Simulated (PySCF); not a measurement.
Mg(Et)(SH) (C2H6MgS), SMILES C[CH2][Mg][SH]. Heavy atoms are numbered as in [Mg:1]([CH2:2][CH3:3])[SH:9]. Hydrogens are named by the atom that carries them.

Geometry optimised at PBE0-D3(BJ)/def2-SVP. The structure was generated by enumeration; whether it is a known compound was not checked. The values are those of a single conformer.

All values below come from ωB97X/def2-TZVP in PySCF.

ESP charges are fitted to the potential on shells at 1.4 to 2.0 van der Waals radii. Atomic charges (e), one atom of each kind:

```
atom      Löwdin  ESP fit  Mulliken  meta-Löwdin    IAO
--------  ------  -------  --------  -----------  -----
Mg1         0.31     0.67      0.74         1.29   1.40
C2 (CH2)   -0.54    -0.23     -0.60        -0.73  -0.84
C3 (CH3)   -0.36     0.07     -0.34        -0.31  -0.40
H on C2     0.13    -0.02      0.12         0.09   0.12
H on C3     0.12    -0.02      0.11         0.10   0.12
S9 (SH)    -0.07    -0.56     -0.52        -0.80  -0.85
H on S9     0.06     0.14      0.15         0.09   0.08
```
